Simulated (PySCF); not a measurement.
Cl₂Sr, charge -2, singlet, geometry from GFN2-xTB of the parent state (such geometries of metal compounds can be far from the true shape) (a state made from the parent by changing its charge) (all electrons, no relativity) (in this run its highest filled SCF level lies above zero, so its values depend strongly on the basis, on diffuse functions most of all); BLYP/3-21G in PySCF.

The PySCF input:
```python
from pyscf import gto, scf, dft

mol = gto.M(
    atom='''
Sr    0.21235741   -0.45476054    0.09368183
Cl    1.49087452    0.96121824   -1.82342040
Cl   -1.96555579    0.05530533    1.61401395
''',
    basis='3-21g',
    charge=-2,
    verbose=4,
)

mf = dft.RKS(mol)
mf.xc = 'blyp'
mf.kernel()
```

The log (banner, timings and long lists left out):

```
PySCF version 2.14.0

[INPUT] verbose = 4
[INPUT] num. atoms = 3
[INPUT] num. electrons = 74
[INPUT] charge = -2
[INPUT] spin (= nelec alpha-beta = 2S) = 0
[INPUT] symmetry False subgroup None
[INPUT] Mole.unit = angstrom
[INPUT] Symbol           X                Y                Z      unit          X                Y                Z       unit  Magmom
[INPUT]  1 Sr     0.212357410000  -0.454760540000   0.093681830000 AA    0.401297345422  -0.859372872859   0.177033001548 Bohr   0.0
[INPUT]  2 Cl     1.490874520000   0.961218240000  -1.823420400000 AA    2.817344528892   1.816439219536  -3.445765165945 Bohr   0.0
[INPUT]  3 Cl    -1.965555790000   0.055305330000   1.614013950000 AA   -3.714362125653   0.104511926929   3.050044326727 Bohr   0.0

nuclear repulsion = 283.634468979764
number of shells = 26
number of NR pGTOs = 120
number of NR cGTOs = 52
basis = 3-21g
ecp = {}

******** <class 'pyscf.dft.rks.RKS'> ********
method = RKS
initial guess = minao
damping factor = 0
level_shift factor = 0
DIIS = <class 'pyscf.scf.diis.CDIIS'>
diis_start_cycle = 1
diis_space = 8
diis_damp = 0
SCF conv_tol = 1e-09
SCF conv_tol_grad = None
SCF max_cycles = 50
direct_scf = True
direct_scf_tol = 1e-13
XC library pyscf.dft.libxc version 7.1.2
    S. Lehtola, C. Steigemann, M. J. T. Oliveira, and M. A. L. Marques,  SoftwareX 7, 1–5 (2018)
XC functionals = blyp
    A. D. Becke,  Phys. Rev. A 38, 3098 (1988)
    C. Lee, W. Yang, and R. G. Parr,  Phys. Rev. B 37, 785 (1988)
    B. Miehlich, A. Savin, H. Stoll, and H. Preuss,  Chem. Phys. Lett. 157, 200 (1989)
radial grids:
    Treutler-Ahlrichs [JCP 102, 346 (1995); DOI:10.1063/1.469408] (M4) radial grids

becke partition: Becke, JCP 88, 2547 (1988); DOI:10.1063/1.454033
pruning grids: <function nwchem_prune>
grids dens level: 3
symmetrized grids: False
atomic radii adjust function: <function treutler_atomic_radii_adjust>
small_rho_cutoff = 0
Set gradient conv threshold to 3.16228e-05
Initial guess from minao.
tot grids = 59672
init E= -4030.78696318985
  HOMO = -0.123403263316047  LUMO = -0.0573820427687513  gap/eV = 1.79653
cycle= 1 E= -4034.82745328403  delta_E= -4.04  |g|= 0.571  |ddm|= 1.58
  HOMO = 0.207457875004334  LUMO = 0.234276817840792  gap/eV = 0.72978
cycle= 2 E= -4034.36841773115  delta_E= 0.459  |g|= 1.25  |ddm|= 7.01
  HOMO = 0.178403003660767  LUMO = 0.201970833858005  gap/eV = 0.64131
cycle= 3 E= -4034.96968343436  delta_E= -0.601  |g|= 0.0451  |ddm|= 3.91
  HOMO = 0.159774587463995  LUMO = 0.189624650024328  gap/eV = 0.81226
cycle= 4 E= -4034.97136699979  delta_E= -0.00168  |g|= 0.0235  |ddm|= 1.15
  HOMO = 0.167832818374336  LUMO = 0.193824730242398  gap/eV = 0.70728
cycle= 5 E= -4034.97200987714  delta_E= -0.000643  |g|= 0.00371  |ddm|= 0.466
  HOMO = 0.166852468561828  LUMO = 0.193448801994409  gap/eV = 0.72372
cycle= 6 E= -4034.97202301402  delta_E= -1.31e-05  |g|= 0.00139  |ddm|= 0.0611
  HOMO = 0.16680478205983  LUMO = 0.193330062048272  gap/eV = 0.72179
cycle= 7 E= -4034.97202688858  delta_E= -3.87e-06  |g|= 9.44e-05  |ddm|= 0.0198
  HOMO = 0.166796276356957  LUMO = 0.193328780457074  gap/eV = 0.72199
cycle= 8 E= -4034.97202689905  delta_E= -1.05e-08  |g|= 1.46e-05  |ddm|= 0.001
  HOMO = 0.166795962749115  LUMO = 0.193328387384363  gap/eV = 0.72198
cycle= 9 E= -4034.97202689916  delta_E= -1.04e-10  |g|= 6.21e-06  |ddm|= 7.52e-05
  HOMO = 0.166795820621454  LUMO = 0.193327892539828  gap/eV = 0.72197
Extra cycle  E= -4034.9720268991  delta_E= 5.82e-11  |g|= 1.02e-05  |ddm|= 0.000109
converged SCF energy = -4034.9720268991
```
